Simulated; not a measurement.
ReC₆⁻, relaxed as a singlet with RKS B3LYP-D4/def2-SVPD, starting from the GFN2-xTB geometry. Force threshold 0.02 eV/Å.

In the def2 sets Re takes a core potential; there is no spin–orbit coupling. The restricted singlet is unstable towards broken spin symmetry in Hartree–Fock (as tested in another run); at B3LYP-D4/def2-SVPD this wasn't settled. Another isomer (singlet) lies 3.19 eV lower at PBE0-D4/def2-TZVPD; other spin states weren't run for this one.

Start:

```xyz
7

Re   -0.2880    1.2631    1.3620
C    -1.1647    0.9302   -0.4301
C     1.3356   -0.7383   -0.4153
C     1.2052    0.2960    0.4999
C    -0.1089   -0.7982   -0.5766
C     0.1018   -0.8991    0.8628
C    -1.0810   -0.0538   -1.3027
```

Task: Estimate the energy that the relaxation releases and the steps that it takes.

Result: 30.4 kcal/mol, in 14 steps; 60 s on 4 threads of Arm Neoverse N1 on a shared host. No frequencies were taken in this run, so the end may be a saddle point.

Task: Does the start keep its bonding?

Result: Bonds lost: C4–C6 (atoms count from 1).

Task: Predict the relaxed structure.

Result: 
```xyz
7

Re   -0.2784    0.9993    1.2511
C    -1.1116    0.9298   -0.4084
C     1.3561   -0.4847   -0.6930
C     1.3470    0.2980    0.4153
C    -0.0484   -0.7748   -0.3864
C    -0.2907   -0.8841    1.1366
C    -0.9741   -0.0836   -1.3151
```
Bond lengths: 5 × C–C 1.36 to 1.55 Å; 4 × C–Re 1.86 to 2.43 Å.
